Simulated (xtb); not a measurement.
xtb input (GFN2-xTB):

```bash
xtb mol.xyz --gfn 2 --sp --chrg 1 --uhf 1
```
mol.xyz:
```
3

Zr    -0.18544821     0.12855980    -0.19408017
O      1.56263140    -0.09477859    -0.41481558
O     -0.63539036    -0.54802043     1.38521642
```

Output:

```
-----------------------------------------------------------
     |                   =====================                   |
     |                           x T B                           |
     |                   =====================                   |
     |                         S. Grimme                         |
     |          Mulliken Center for Theoretical Chemistry        |
     |                    University of Bonn                     |
      -----------------------------------------------------------

   xtb is free software: you can redistribute it and/or modify it under
   the terms of the GNU Lesser General Public License as published by
   the Free Software Foundation, either version 3 of the License, or
   (at your option) any later version.

   xtb is distributed in the hope that it will be useful,
   but WITHOUT ANY WARRANTY; without even the implied warranty of
   MERCHANTABILITY or FITNESS FOR A PARTICULAR PURPOSE.  See the
   GNU Lesser General Public License for more details.

   Cite this work as:
   * C. Bannwarth, E. Caldeweyher, S. Ehlert, A. Hansen, P. Pracht,
     J. Seibert, S. Spicher, S. Grimme, WIREs Comput. Mol. Sci., 2020, 11,
     e01493. DOI: 10.1002/wcms.1493

   for GFN2-xTB:
   * C. Bannwarth, S. Ehlert and S. Grimme., J. Chem. Theory Comput., 2019,
     15, 1652-1671. DOI: 10.1021/acs.jctc.8b01176
   for GFN1-xTB:
   * S. Grimme, C. Bannwarth, P. Shushkov, J. Chem. Theory Comput., 2017,
     13, 1989-2009. DOI: 10.1021/acs.jctc.7b00118
   for GFN0-xTB:
   * P. Pracht, E. Caldeweyher, S. Ehlert, S. Grimme, ChemRxiv, 2019, preprint.
     DOI: 10.26434/chemrxiv.8326202.v1
   for GFN-FF:
   * S. Spicher and S. Grimme, Angew. Chem. Int. Ed., 2020, 59, 15665-15673.
     DOI: 10.1002/anie.202004239

   for ALPB and GBSA implicit solvation:
   * S. Ehlert, M. Stahn, S. Spicher, S. Grimme, J. Chem. Theory Comput.,
     2021, 17, 4250-4261. DOI: 10.1021/acs.jctc.1c00471

   for ddCOSMO and CPCM-X implicit solvation:
   * M. Stahn, S. Ehlert, S. Grimme, J. Phys. Chem. A,
     2023, XX, XXXX-XXXX. DOI: 10.1021/acs.jpca.3c04382

   for DFT-D4:
   * E. Caldeweyher, C. Bannwarth and S. Grimme, J. Chem. Phys., 2017,
     147, 034112. DOI: 10.1063/1.4993215
   * E. Caldeweyher, S. Ehlert, A. Hansen, H. Neugebauer, S. Spicher,
     C. Bannwarth and S. Grimme, J. Chem. Phys., 2019, 150, 154122.
     DOI: 10.1063/1.5090222
   * E. Caldeweyher, J.-M. Mewes, S. Ehlert and S. Grimme, Phys. Chem. Chem. Phys.
     2020, 22, 8499-8512. DOI: 10.1039/D0CP00502A

   for sTDA-xTB:
   * S. Grimme and C. Bannwarth, J. Chem. Phys., 2016, 145, 054103.
     DOI: 10.1063/1.4959605

   in the mass-spec context:
   * V. Asgeirsson, C. Bauer and S. Grimme, Chem. Sci., 2017, 8, 4879.
[...]
         7        1.9917           -0.7201787             -19.5971
         8        1.0084           -0.7111018             -19.3501 (HOMO)
         9                         -0.6012414             -16.3606 (LUMO)
        10                         -0.5550004             -15.1023
        11                         -0.5437180             -14.7953
        12                         -0.5376093             -14.6291
        13                         -0.4679928             -12.7347
       ...                                ...                  ...
        17                         -0.0253899              -0.6909
      -------------------------------------------------------------
                  HL-Gap            0.1098604 Eh            2.9895 eV
             Fermi-level           -0.6859059 Eh          -18.6645 eV

 SCC (total)                   0 d,  0 h,  0 min,  0.004 sec
 SCC setup                      ...        0 min,  0.000 sec (  4.260%)
 Dispersion                     ...        0 min,  0.000 sec (  1.077%)
 classical contributions        ...        0 min,  0.000 sec (  0.843%)
 integral evaluation            ...        0 min,  0.001 sec ( 14.690%)
 iterations                     ...        0 min,  0.003 sec ( 58.263%)
 molecular gradient             ...        0 min,  0.001 sec ( 15.407%)
 printout                       ...        0 min,  0.000 sec (  4.944%)

         :::::::::::::::::::::::::::::::::::::::::::::::::::::
         ::                     SUMMARY                     ::
         :::::::::::::::::::::::::::::::::::::::::::::::::::::
         :: total energy              -9.053455484079 Eh    ::
         :: gradient norm              0.042311573237 Eh/a0 ::
         :: HOMO-LUMO gap              2.989453128613 eV    ::
         ::.................................................::
         :: SCC energy                -9.101225860553 Eh    ::
         :: -> isotropic ES            0.173277229485 Eh    ::
         :: -> anisotropic ES          0.008551707844 Eh    ::
         :: -> anisotropic XC         -0.024068552903 Eh    ::
         :: -> dispersion             -0.001097601846 Eh    ::
         :: repulsion energy           0.047770376474 Eh    ::
         :: add. restraining           0.000000000000 Eh    ::
         :: total charge               1.000000000000 e     ::
         :::::::::::::::::::::::::::::::::::::::::::::::::::::

           -------------------------------------------------
          |                Property Printout                |
           -------------------------------------------------

    * Orbital Energies and Occupations

         #    Occupation            Energy/Eh            Energy/eV
      -------------------------------------------------------------
         1        2.0000           -1.0016435             -27.2561
         2        2.0000           -0.9416548             -25.6237
         3        2.0000           -0.7742710             -21.0690
         4        2.0000           -0.7494234             -20.3928
         5        2.0000           -0.7363938             -20.0383
         6        2.0000           -0.7289557             -19.8359
         7        1.9917           -0.7201787             -19.5971
         8        1.0084           -0.7111018             -19.3501 (HOMO)
         9                         -0.6012414             -16.3606 (LUMO)
        10                         -0.5550004             -15.1023
        11                         -0.5437180             -14.7953
        12                         -0.5376093             -14.6291
        13                         -0.4679928             -12.7347
Note: The following floating-point exceptions are signalling: IEEE_DENORMAL
normal termination of xtb
        14                         -0.4045500             -11.0084
        15                         -0.3184799              -8.6663
        16                         -0.0535061              -1.4560
        17                         -0.0253899              -0.6909
      -------------------------------------------------------------
                  HL-Gap            0.1098604 Eh            2.9895 eV
             Fermi-level           -0.6859059 Eh          -18.6645 eV

     #   Z          covCN         q      C6AA      α(0)
     1  40 Zr       1.405     1.415   412.009    46.488
     2   8 O        0.702    -0.208    18.243     5.723
     3   8 O        0.702    -0.208    18.243     5.723

 Mol. C6AA /au·bohr⁶  :        796.254300
 Mol. C8AA /au·bohr⁸  :      87794.037318
 Mol. α(0) /au        :         57.934153

Wiberg/Mayer (AO) data.
largest (>0.10) Wiberg bond orders for each atom

 ---------------------------------------------------------------------------
     #   Z sym  total        # sym  WBO       # sym  WBO       # sym  WBO
 ---------------------------------------------------------------------------
     1  40 Zr   3.759 --     3 O    1.879     2 O    1.879
     2   8 O    2.329 --     1 Zr   1.879     3 O    0.450
     3   8 O    2.329 --     1 Zr   1.879     2 O    0.450
 ---------------------------------------------------------------------------

Topologies differ in total number of bonds
Writing topology from bond orders to xtbtopo.mol

molecular dipole:
                 x           y           z       tot (Debye)
 q only:       -0.860       0.596      -0.900
   full:       -1.929       1.337      -2.018       7.868
molecular quadrupole (traceless):
                xx          xy          yy          xz          yz          zz
 q only:       -1.183      -0.403       1.502       1.973       0.611      -0.319
  q+dip:       -1.214      -1.367       1.286       3.672      -0.212      -0.072
   full:       -3.326      -1.323       4.172       5.872       1.552      -0.846

           -------------------------------------------------
          | TOTAL ENERGY               -9.053455484079 Eh   |
          | GRADIENT NORM               0.042311573237 Eh/α |
          | HOMO-LUMO GAP               2.989453128613 eV   |
           -------------------------------------------------

------------------------------------------------------------------------
------------------------------------------------------------------------
 total:
 SCF:
```
